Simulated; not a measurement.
Md IV, configuration [Xe] 4f14 5d10 5f12 6s1 6p6 7s1 (not the ground configuration). Method: scalar-relativistic Kohn-Sham, OLYP, spin-polarised, spherical densities, finite nucleus; open shells are filled with parallel spins first (spin-orbit coupling, left out, can overturn this in heavy ions); Fermi nuclear charge, rms radius 5.89 fm (estimated from 0.836 A^(1/3) + 0.57 fm); computed with a radial shooting solver on a logarithmic mesh with Libxc functionals.

X-ray form factor f0, the Fourier transform of the density (f0(0) = 98):

| sin(theta)/lambda (1/angstrom) | f0 (electrons) |
|---|---|
| 0.05 | 97.046 |
| 0.1 | 94.405 |
| 0.15 | 90.596 |
| 0.2 | 86.161 |
| 0.25 | 81.507 |
| 0.3 | 76.900 |
| 0.4 | 68.408 |
| 0.5 | 61.235 |
| 0.6 | 55.318 |
| 0.8 | 46.234 |
| 1 | 39.590 |
| 1.25 | 33.348 |
| 1.5 | 28.350 |
| 2 | 20.640 |

Cost: the run behind this took 0.45 s of wall time on one thread (processor not recorded).
